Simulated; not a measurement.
The numbers below are computed, except where a source is named.
Np87+, configuration [He] 2s2 2p2.

Code: a radial shooting solver on a logarithmic mesh with Libxc functionals. Model: scalar-relativistic Kohn-Sham, LDA (Slater exchange, VWN5 correlation), spin-polarised, spherical densities, finite nucleus; open shells are filled with parallel spins first (spin-orbit coupling, left out, can overturn this in heavy ions); Fermi nuclear charge, rms radius 5.7436 fm.

Energy parts (eV):
| part | energy |
|---|---|
| total | -393978.15 |
| kinetic | 510811.48 |
| electron-nucleus | -914619.68 |
| Hartree | 12880.60 |
| exchange-correlation | -3050.55 |

Orbitals (lengths in bohr, moments of r in powers of bohr):
| orbital | occ. | eigenvalue (eV) | <r^4> |
|---|---|---|---|
| 1s up | 1 | -130182.3 | 1.830e-07 |
| 1s down | 1 | -130125.2 | 1.827e-07 |
| 2s up | 1 | -32328.13 | 0.00002211 |
| 2s down | 1 | -32233.46 | 0.00002222 |
| 2p up | 2 | -28619.41 | 0.00001921 |
| 2p down | 0 | -28513.00 | 0.00001935 |

The highest occupied level is 2p up at -28619 eV. The electron density at the nucleus is 7.209e+06 e/bohr^3 (large components only). Summed over all electrons, <r^2> = 0.01394 bohr^2, which gives a Langevin (diamagnetic) susceptibility term of -0.011 x 10^-6 cm^3/mol. Spin moment in Bohr magnetons: 2. The density falls to 0.001 e/bohr^3 at r = 0.24 bohr. For comparison, the ionisation energy in NIST's Atomic Spectra Database is 31910 eV (theoretical). In exact Kohn-Sham theory the highest level is minus the ionisation energy; the functional's error, spin-orbit coupling or QED terms that a run lacks, the filling of open shells and the uncertainty of a tabulated value can all part the two.

The run behind this needed 0.06 s on one thread (processor not recorded).
